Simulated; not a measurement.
AlH$_{7}$SSi$_{2}$, SMILES `[SiH3][AlH][S][SiH3]`. Total charge 0; spin multiplicity 1.

Cartesian coordinates in Å:
```
Si -1.347 -0.394 1.260
Al -1.285 -0.159 -1.181
S 0.576 0.338 -2.216
Si 1.920 0.462 -0.559
H -0.547 0.664 1.940
H -2.746 -0.308 1.766
H -0.794 -1.715 1.674
H -2.530 -0.352 -2.139
H 1.672 -0.633 0.414
H 3.295 0.334 -1.102
H 1.787 1.764 0.143
```

Problem. List the harmonic frequencies (cm⁻¹, unscaled) at PBE0-D4/def2-TZVP. (Estimate.)

Solution. The calculation gave: 67, 77, 88, 134, 153, 343, 360, 454, 486, 490, 523, 605, 630, 663, 856, 930, 931, 939, 942, 947, 1933, 2199, 2209, 2211, 2220, 2232, 2242.

Problem. Is this a minimum?

Solution. Yes, all 27 modes are real.

Problem. Give the ideal-gas thermochemistry at 298.15 K and 1 bar (rigid rotor, harmonic oscillator; point group C1, symmetry number 1).

Solution. Zero-point energy 154.7 kJ/mol; H(298) − E = 180.4 kJ/mol; entropy 390.1 J/(mol·K), of which translation 168.8, rotation 119.0, vibration 102.3; G(298) − E = 64.1 kJ/mol. Modes under 100 cm⁻¹ are hindered rotations or soft bends, so the harmonic entropy is rough.

Problem. And at 400, 500, 600, 800 and 1000 K?

Solution. 
```json
{"T (K)": "400", "H − E (kJ/mol)": "195.1", "S (J/mol/K)": "432.3", "G − E (kJ/mol)": "22.2"}
{"T (K)": "500", "H − E (kJ/mol)": "211.3", "S (J/mol/K)": "468.4", "G − E (kJ/mol)": "-22.9"}
{"T (K)": "600", "H − E (kJ/mol)": "229.0", "S (J/mol/K)": "500.6", "G − E (kJ/mol)": "-71.4"}
{"T (K)": "800", "H − E (kJ/mol)": "267.7", "S (J/mol/K)": "556.2", "G − E (kJ/mol)": "-177.2"}
{"T (K)": "1000", "H − E (kJ/mol)": "309.7", "S (J/mol/K)": "603.0", "G − E (kJ/mol)": "-293.2"}
```

Wall-clock times of runs on this molecule (11 atoms): PBE0-D4/def2-TZVP relaxation, 65 s; PBE0-D4/def2-TZVP vibrational analysis, 2.1 min. They ran on 4 threads of Arm Neoverse V2. The hosts were shared, so the times are rough. The program was a development build.
